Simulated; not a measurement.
trans-MoCpMe(CO)2(P(NMe2)3) (C₁₄H₂₆MoN₃O₂P). The state is a singlet with charge 0. Geometry r2SCAN-D4/def2-SVP; atoms count from 1.

```xyz
47

C    -2.6571   -0.8196   -0.8798
C    -2.3528    0.5047   -1.3349
C    -3.0738    1.4319   -0.5277
C    -3.7932    0.6892    0.4443
C    -3.5407   -0.7024    0.2354
C    -2.2876    0.5984    2.9841
C    -0.5615    1.7850    1.6148
C     0.6338    2.5516   -1.1844
C     2.5114    1.1749   -1.8418
C     2.0559   -0.0187    2.2283
C     3.2164   -1.0670    0.3981
C     0.4260   -1.2548   -2.6858
C     0.6724   -2.7061   -0.7669
C    -0.8349   -1.2540    1.8777
Mo   -1.4978    0.2519    0.8463
N     1.1891    1.2134   -1.2413
N     1.9683   -0.4819    0.8553
N     0.8485   -1.3688   -1.3048
O    -0.0701    2.7371    2.0757
O    -0.5066   -2.1829    2.5030
P     0.6836   -0.0531   -0.1939
H    -2.3093   -1.7513   -1.3247
H    -1.7162    0.7603   -2.1831
H    -3.0695    2.5176   -0.6297
H    -4.4281    1.1103    1.2237
H    -3.9704   -1.5251    0.8072
H    -2.7326    1.6011    3.0709
H    -1.5272    0.4929    3.7701
H    -3.0678   -0.1583    3.1582
H    -0.3915    2.5237   -0.7945
H     1.2241    3.2345   -0.5421
H     0.6058    2.9825   -2.2020
H     2.4925    1.6924   -2.8178
H     3.2760    1.6739   -1.2127
H     2.8281    0.1391   -2.0195
H     2.3973   -0.8464    2.8768
H     1.0765    0.3099    2.5943
H     2.7722    0.8205    2.3362
H     3.1062   -1.4770   -0.6132
H     3.5059   -1.8938    1.0740
H     4.0462   -0.3323    0.3972
H     1.0741   -1.8803   -3.3269
H    -0.6177   -1.5954   -2.8452
H     0.5057   -0.2143   -3.0259
H    -0.3874   -3.0344   -0.7837
H     1.2593   -3.4273   -1.3634
H     1.0186   -2.7518    0.2741
```

In the def2 sets Mo takes a core potential; there is no spin–orbit coupling. Single mean-field runs in def2-TZVP are fitted with def2-universal-jkfit.

(1) Estimate the Mulliken populations of the heavy atoms from the PBE0/def2-TZVP orbitals of the program.

(2) And the Mayer bond orders between heavy atoms (over 0.3)?

## Answers

(1) 
| atom | charge (e) | d electrons |
| --- | --- | --- |
| C1 | -0.17 | – |
| C2 | -0.14 | – |
| C3 | -0.16 | – |
| C4 | -0.13 | – |
| C5 | -0.15 | – |
| C6 | -0.58 | – |
| C7 | 0.05 | – |
| C8 | -0.31 | – |
| C9 | -0.31 | – |
| C10 | -0.31 | – |
| C11 | -0.34 | – |
| C12 | -0.35 | – |
| C13 | -0.34 | – |
| C14 | 0.08 | – |
| Mo15 | 0.12 | 4.73 |
| N16 | -0.14 | – |
| N17 | -0.10 | – |
| N18 | -0.12 | – |
| O19 | -0.17 | – |
| O20 | -0.19 | – |
| P21 | 0.16 | – |
Mulliken values depend strongly on the basis.

(2) C1–Mo15 0.39 (2.34 Å); C2–Mo15 0.37 (2.36 Å); C3–Mo15 0.32 (2.40 Å); C4–Mo15 0.33 (2.37 Å); C5–Mo15 0.36 (2.34 Å); C6–Mo15 0.83 (2.31 Å); C7–Mo15 1.18 (1.95 Å); C14–Mo15 1.22 (1.94 Å); Mo15–P21 0.88 (2.44 Å); C1–C2 1.18 (1.43 Å); C1–C5 1.26 (1.43 Å); C2–C3 1.26 (1.43 Å); C3–C4 1.31 (1.42 Å); C4–C5 1.27 (1.43 Å); C7–O19 2.12 (1.17 Å); C8–N16 0.97 (1.45 Å); C9–N16 0.94 (1.45 Å); C10–N17 0.96 (1.45 Å); C11–N17 0.93 (1.45 Å); C12–N18 0.95 (1.45 Å); C13–N18 0.95 (1.45 Å); C14–O20 2.10 (1.17 Å); N16–P21 1.08 (1.72 Å); N17–P21 1.15 (1.71 Å); N18–P21 1.11 (1.73 Å).
